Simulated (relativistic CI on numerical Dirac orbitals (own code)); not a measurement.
Electric-dipole lines of Ts⁵⁺

Computed by Dirac-Coulomb-Breit CI, orbitals from a KLI potential per configuration, model QED (radiative potential, 1s self-energy scaled to tabulated hydrogen-like ionisation energies up to Z = 110 and extrapolated), valence Slater integrals scaled by 0.85, P86 correlation energy added to each configuration (own radial code, finite nucleus).

Configuration list (outside the closed core [Rn] 5f14): 6d10 7s2, 6d10 7s 7p, 6d10 7s 7d, 6d9 7s2 6f, 6d9 7s2 7p, 6d10 7s 7f, 6d10 7s 6f, 6d10 7s 8s, 6d10 7s 8p, 6d10 7p 7d, 6d9 7s2 8s, 6d9 7s2 7d, 6d10 7s 9s, 6d10 7s 8d, 6d9 7s2 8p, 6d10 7s 5g, 6d10 7s 9p, 6d10 6f 8s, 6d10 6f 7d, 6d10 7p2, 6d9 6f 7p2, 6d9 7p3, 6d10 6f2, 6d9 6f3, 6d9 6f2 7p, 6d10 7d2, 6d9 6f 7d2, 6d9 7p 7d2, 6d10 6f 7p, 6d10 7f2, 6d9 6f 7f2, 6d9 7p 7f2, 6d10 7p 7f, 6d9 6f 7p 7f, 6d9 7p2 7f, 6d10 8s2, 6d9 6f 8s2, 6d9 7p 8s2. Double excitations out of closed p, d and f shells are left out; levels of such configurations are missing from the list, as are those of other unlisted configurations, and high levels can miss mixing partners. These lack a partner that the ground configuration has and come out too high: 6d9 7s2 8s, 6d9 7s2 7d, 6d9 7s2 8p.

| λ vac (nm) | Lower | Upper | A (s⁻¹) | log gf | S velocity/length |
| --- | --- | --- | --- | --- | --- |
| 19.838 | 6d10 7s2 1S_0 [1] | 6d9 7s2 6f 1P°_1 [112] | 7.11e+11 | 1.10 | 0.57 |
| 20.699 | 6d10 7s2 1S_0 [1] | 6d9 7s2 8p 3D°_1 [110] | 5.79e+10 | 0.05 | 0.63 |
| 21.060 | 6d10 7s2 1S_0 [1] | 6d10 7s 9p 1P°_1 [108] | 8.09e+10 | 0.21 | 0.61 |
| 24.225 | 6d10 7s2 1S_0 [1] | 6d9 7s2 6f 3D°_1 [54] | 5.43e+10 | 0.16 | 0.52 |
| 36.383 | 6d10 7s2 1S_0 [1] | 6d9 7s2 7p 1P°_1 [13] | 2.18e+10 | 0.11 | 0.63 |
| 41.385 | 6d9 7s2 7p 3P°_2 [4] | 6d9 7s2 7d 3D_2 [50] | 1.74e+10 | 0.35 | 0.87 |
| 41.821 | 6d9 7s2 7p 3F°_2 [8] | 6d9 7s2 7d 3G_3 [86] | 2.14e+10 | 0.59 | 0.84 |
| 41.844 | 6d9 7s2 7p 3F°_3 [5] | 6d9 7s2 7d 3F_3 [51] | 1.34e+10 | 0.39 | 0.87 |
| 42.236 | 6d9 7s2 7p 3P°_2 [4] | 6d9 7s2 7d 3S_1 [47] | 2.28e+10 | 0.26 | 0.80 |
| 42.447 | 6d9 7s2 7p 3F°_3 [5] | 6d9 7s2 7d 3G_4 [49] | 2.28e+10 | 0.74 | 0.84 |
| 43.229 | 6d10 7s 7p 3P°_2 [6] | 6d10 7p2 3P_2 [59] | 1.50e+10 | 0.32 | 1.42 |
| 43.585 | 6d10 7s 7p 3P°_1 [3] | 6d10 7s 7d 3D_2 [27] | 2.55e+10 | 0.56 | 0.96 |
| 44.835 | 6d10 7s2 1S_0 [1] | 6d9 7s2 7p 3D°_1 [9] | 1.41e+10 | 0.10 | 0.44 |
| 44.847 | 6d10 7s 6f 3F°_4 [18] | 6d10 6f 7p 3G_5 [123] | 2.03e+10 | 0.83 | 1.29 |
| 45.019 | 6d10 7s 7p 1P°_1 [7] | 6d10 7p2 3P_2 [59] | 1.51e+10 | 0.36 | 1.28 |
| 46.130 | 6d10 7s 7d 3D_2 [27] | 6d10 7p 7d 3F°_3 [127] | 2.25e+10 | 0.70 | 0.90 |
| 46.789 | 6d10 7s 7d 3D_3 [29] | 6d10 7p 7d 3F°_4 [131] | 1.97e+10 | 0.76 | 0.91 |
| 67.154 | 6d10 7s 6f 3F°_2 [17] | 6d10 7s 5g 3G_3 [101] | 1.05e+10 | 0.70 | 0.77 |
| 69.256 | 6d10 7s 6f 3F°_3 [16] | 6d9 7s2 7d 3G_4 [94] | 7.38e+09 | 0.68 | 0.80 |
| 69.466 | 6d10 7s 6f 3F°_4 [18] | 6d10 7s 5g 3G_5 [99] | 1.03e+10 | 0.91 | 0.67 |
| 70.826 | 6d9 7s2 7p 3F°_4 [11] | 6d9 7s2 7d 3G_5 [53] | 1.19e+10 | 0.99 | 0.80 |
| 71.210 | 6d10 7s 6f 1F°_3 [24] | 6d10 7s 5g 1G_4 [103] | 8.96e+09 | 0.79 | 0.76 |
| 71.231 | 6d9 7s2 7p 1D°_2 [12] | 6d9 7s2 7d 3D_3 [56] | 5.71e+09 | 0.48 | 0.80 |
| 71.333 | 6d9 7s2 7p 1D°_2 [12] | 6d9 7s2 7d 1D_2 [55] | 7.30e+09 | 0.44 | 0.83 |
| 72.635 | 6d10 7s 7p 1P°_1 [7] | 6d10 7s 7d 1D_2 [30] | 9.68e+09 | 0.58 | 0.91 |
| 72.641 | 6d10 7s 7p 3P°_2 [6] | 6d10 7s 7d 3D_3 [29] | 1.02e+10 | 0.75 | 0.87 |
| 72.726 | 6d9 7s2 7p 3D°_3 [14] | 6d9 7s2 7d 3F_4 [57] | 8.18e+09 | 0.77 | 0.81 |
| 73.150 | 6d9 7s2 7p 3D°_3 [14] | 6d9 7s2 7d 3D_3 [56] | 5.57e+09 | 0.50 | 0.83 |
| 77.995 | 6d9 7s2 7p 3F°_4 [11] | 6d9 7s2 8s 3D_3 [44] | 6.26e+09 | 0.60 | 0.77 |
| 98.835 | 6d10 7s 7d 3D_3 [29] | 6d10 7s 7f 3F°_4 [66] | 4.20e+09 | 0.74 | 1.06 |

Terms are leading LS components. Brackets give the number of a level in order of energy, since labels repeat. The list gives strong lines, with weight on those to low levels, among the lowest 152 of 6198 levels, so that lines to higher ones, which can be the strongest, are missing. Levels whose partners in the same complex of configurations lie outside the list can be far off, and so can their lines. Rates are taken at the computed energies, electric ones in the length gauge. A velocity-to-length ratio far from 1 marks an uncertain rate.

At this charge configurations can still be misplaced by up to about 7 % of their energy. Levels and lines within the n = 5 or 6 shells can be off by up to 10 % or somewhat more, and those that change n by about 2 %, since core polarisation is missing.

LS names give the leading component of a level, which can be under half, so a name can repeat, a term be missing and a line seem to break the LS rules.

Timing: the run behind this took 19 s (wall time) on one thread of Intel Xeon Platinum 8259CL (Skylake/Cascade Lake). The host was shared with other jobs, which can slow a run.
